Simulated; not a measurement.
Computed with an electronic-structure code on PBE0-D4/def2-TZVP structures; ΔE is electronic, products minus reactants. CCSD(T)/CBS is the MP2 limit (def2-TZVPP, def2-QZVPP) plus CCSD(T) − MP2 in def2-TZVPP, frozen cores. Double bonds are as drawn, so ΔE can hold a change between cis and trans. DFT in def2-TZVPP.

Consider the ligand exchange at the Si–C bond: `C/C=C(\F)[SiH3]` + `BNC` → `BN(C)[SiH3]` + `C/C=C\F`.

`C/C=C(\F)[SiH3]`:

Z-matrix (Å, degrees):
```
C
C 1 1.488
H 1 1.094 2 110.6
H 1 1.089 2 111.6 3 -121.0
H 1 1.094 2 110.6 3 118.1
C 2 1.328 1 125.9 3 121.5
H 2 1.086 1 118.1 3 -58.6
Si 6 1.870 2 126.4 1 -180.0
F 6 1.360 2 119.2 1 -0.0
H 8 1.486 6 110.3 2 120.0
H 8 1.485 6 110.3 2 -120.2
H 8 1.484 6 107.5 2 -0.1
```

`BNC`:

Z-matrix (Å, degrees):
```
C
N 1 1.444
H 1 1.090 2 109.0
H 1 1.094 2 111.6 3 119.5
H 1 1.094 2 111.6 3 -119.5
B 2 1.383 1 126.9 3 0.1
H 2 1.008 1 113.9 3 -179.9
H 6 1.197 2 118.8 1 180.0
H 6 1.199 2 118.9 1 -0.0
```

`BN(C)[SiH3]`:

Cartesian coordinates in Å:
```
B 0.999 0.308 1.266
N 0.182 0.114 0.151
C 0.227 1.006 -1.001
Si -0.958 -1.211 0.045
H 0.923 -0.454 2.187
H 1.761 1.235 1.281
H 0.965 1.790 -0.832
H 0.500 0.462 -1.911
H -0.747 1.477 -1.173
H -2.330 -0.666 -0.145
H -0.885 -2.020 1.280
H -0.637 -2.042 -1.147
```

`C/C=C\F`:

```xyz
9

C     0.630    0.949   -0.092
C    -0.228   -0.205   -0.474
C    -0.700   -1.122    0.351
F    -0.443   -1.105    1.668
H     1.584    0.919   -0.626
H     0.149    1.896   -0.354
H     0.837    0.955    0.978
H    -0.505   -0.326   -1.517
H    -1.324   -1.960    0.068
```

CCSD(T)/CBS gives -9.3 kcal/mol.

Question: Another level gave -10.2 kcal/mol. Which?
A. PBE/def2-TZVPP
B. r2SCAN/def2-TZVPP
C. SCS-MP2/def2-TZVPP
D. ωB97M-V/def2-TZVPP

Answer: C. SCS-MP2/def2-TZVPP -10.2, PBE -6.0, r2SCAN -7.7, ωB97M-V -8.7 kcal/mol.

Largest T1 diagnostic among the species: 0.012.

From PBE to PBE0 (25 % exact exchange), in def2-TZVPP and without D4, ΔE moves by −1.2 kcal/mol. The D4 term adds −0.8 kcal/mol with B3LYP and −0.4 kcal/mol with PBE0; it sums over pairs of atoms, weighted by their polarisabilities, and B3LYP, whose exchange is more repulsive, gets the larger term.

B3LYP here is the variant with VWN-RPA as its local correlation; programs differ in this.

CCSD(T)/CBS has its own doubt, a few kJ/mol and more with outer-core shells, so smaller differences from it don't rank the levels.

Wall-clock times of runs on species here (9 to 12 atoms): PBE0-D4/def2-TZVPP single point (4 runs), 0.85 to 4.9 s each; B97M-V/def2-TZVPP single point (3 runs), 2.5 to 18 s each; wB97M-V/def2-TZVPP single point (4 runs), 3 to 21 s each; MP2/def2-QZVPP single point (4 runs), 4.6 to 58 s each; CCSD(T)/def2-TZVPP single point (4 runs), 10 s to 11 min each; PBE0-D4/def2-TZVP vibrational analysis (3 runs), 28 s to 3.8 min each. They ran on 2 to 4 threads of Arm Neoverse V1 or Arm Neoverse V2 (where recorded). Some hosts were shared with other jobs. The program was a development build.
